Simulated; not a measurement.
Species: neutral berkelium. Configuration: [Rn] 5f9 7s2.

All-electron calculation, scalar-relativistic Kohn-Sham, PBE, spin-polarised, spherical densities, finite nucleus; open shells are filled with parallel spins first (spin-orbit coupling, left out, can overturn this in heavy ions); Fermi nuclear charge, rms radius 5.82 fm (estimated from 0.836 A^(1/3) + 0.57 fm). Program: a radial shooting solver on a logarithmic mesh with Libxc functionals.

Energy parts (eV):
| part | energy |
|---|---|
| total | -872077.16 |
| kinetic | 1048753.28 |
| electron-nucleus | -2228961.63 |
| Hartree | 322280.28 |
| exchange-correlation | -14149.09 |

Orbitals (lengths in bohr, moments of r in powers of bohr; <r^-3> diverges for s and p1/2; r(max) is where P^2 peaks):
| orbital | occ. | eigenvalue (eV) | <r^-3> | r(max) | <1/r> |
|---|---|---|---|---|---|
| 1s down | 1 | -132057.9 | - | 0.007360 | 135.3 |
| 1s up | 1 | -132057.9 | - | 0.007360 | 135.3 |
| 2s up | 1 | -25206.70 | - | 0.04444 | 31.93 |
| 2s down | 1 | -25206.68 | - | 0.04444 | 31.93 |
| 2p up | 3 | -20540.29 | 59690 | 0.03857 | 25.86 |
| 2p down | 3 | -20540.28 | 59690 | 0.03857 | 25.86 |
| 3s up | 1 | -6471.393 | - | 0.1262 | 11.71 |
| 3s down | 1 | -6470.797 | - | 0.1262 | 11.71 |
| 3p up | 3 | -5191.654 | 14780 | 0.1303 | 10.02 |
| 3p down | 3 | -5191.023 | 14790 | 0.1303 | 10.02 |
| 3d up | 5 | -4167.900 | 1561 | 0.1068 | 9.236 |
| 3d down | 5 | -4167.406 | 1561 | 0.1068 | 9.237 |
| 4s up | 1 | -1698.267 | - | 0.2803 | 5.128 |
| 4s down | 1 | -1697.888 | - | 0.2803 | 5.128 |
| 4p up | 3 | -1280.944 | 3999 | 0.3021 | 4.448 |
| 4p down | 3 | -1280.632 | 3998 | 0.3021 | 4.448 |
| 4d up | 5 | -891.3810 | 389.0 | 0.3047 | 4.016 |
| 4d down | 5 | -891.0330 | 388.9 | 0.3047 | 4.016 |
| 4f up | 7 | -490.0552 | 88.89 | 0.2619 | 3.677 |
| 4f down | 7 | -489.4901 | 88.88 | 0.2620 | 3.677 |
| 5s up | 1 | -385.3181 | - | 0.5746 | 2.351 |
| 5s down | 1 | -383.4740 | - | 0.5740 | 2.357 |
| 5p up | 3 | -253.2709 | 999.4 | 0.6413 | 2.010 |
| 5p down | 3 | -250.8774 | 1006 | 0.6403 | 2.016 |
| 5d up | 5 | -122.5258 | 80.79 | 0.7182 | 1.682 |
| 5d down | 5 | -119.6678 | 81.47 | 0.7164 | 1.687 |
| 6s up | 1 | -55.3710 | - | 1.211 | 0.9989 |
| 6s down | 1 | -52.7062 | - | 1.214 | 0.9898 |
| 6p up | 3 | -24.5559 | 151.6 | 1.466 | 0.7720 |
| 6p down | 3 | -22.6539 | 144.0 | 1.479 | 0.7572 |
| 5f up | 7 | -4.7215 | 8.872 | 0.8974 | 1.103 |
| 7s up | 1 | -4.0492 | - | 3.299 | 0.3167 |
| 7s down | 1 | -3.7903 | - | 3.400 | 0.3065 |
| 5f down | 2 | -1.9879 | 8.506 | 0.8968 | 1.073 |
| 6d up | 0 | -1.1075 | 3.104 | 2.351 | 0.3693 |
| 7p up | 0 | -0.9258 | 6.693 | 5.039 | 0.1963 |
| 7p down | 0 | -0.8746 | 6.141 | 5.199 | 0.1896 |
| 6d down | 0 | -0.6849 | 2.242 | 2.561 | 0.3252 |

The highest occupied level is 5f down at -1.988 eV. For comparison, the ionisation energy in NIST's Atomic Spectra Database is 6.198 eV (measured). In exact Kohn-Sham theory the highest level is minus the ionisation energy, but local and semilocal functionals leave it too shallow, through self-interaction and a potential that decays too fast; potentials with the right tail come closer. The electron density at the nucleus is 1.055e+07 e/bohr^3 (large components only). Summed over all electrons, <r^2> = 92.78 bohr^2, which gives a Langevin (diamagnetic) susceptibility term of -73.5 x 10^-6 cm^3/mol. The density falls to 0.001 e/bohr^3 at r = 5.12 bohr. Spin moment in Bohr magnetons: 5.

Run time: the calculation behind this took 0.48 s of wall time on one thread (processor not recorded).
